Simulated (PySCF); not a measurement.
The PySCF input:
```python
from pyscf import gto, scf, dft

mol = gto.M(
    atom='''
O    -0.058927    1.356331   -0.113228
C    -0.028635    0.025655    0.354399
H     0.820633    1.739215   -0.027336
H     0.140125    0.025155    1.453249
C    -1.320281   -0.614142    0.060291
C     1.147960   -0.758833   -0.272589
H     1.050980   -0.752151   -1.355337
H    -2.037394   -0.100867   -0.545019
H     2.097487   -0.301894    0.002915
H    -1.532648   -1.589913    0.446335
H     1.137967   -1.786270    0.078409
''',
    basis='6-31g',
    charge=0,
    spin=1,
    verbose=5,
)

mf = dft.UKS(mol)
mf.xc = 'o3lyp'
mf.kernel()
```

Task: What does this run give for the <S^2>, nuclear repulsion energy, dipole moment, number of basis functions, total energy, Mulliken (on the basis functions themselves) charges in atom order?

Result: 
```json
{
 "<S^2>": "0.754",
 "nuclear_repulsion_energy": "127.0763 Eh",
 "dipole_moment": "1.94 D",
 "number_of_basis_functions": "50",
 "total_energy": "-193.552135 Ha",
 "Mulliken (on the basis functions themselves) charges in atom order": "O1 -0.61, C2 0.04, H3 0.36, H4 0.15, C5 -0.25, C6 -0.46, H7 0.17, H8 0.16, H9 0.14, H10 0.14, H11 0.16"
}
```

These values belong to the state on which the SCF converged, which isn't shown to be the lowest.
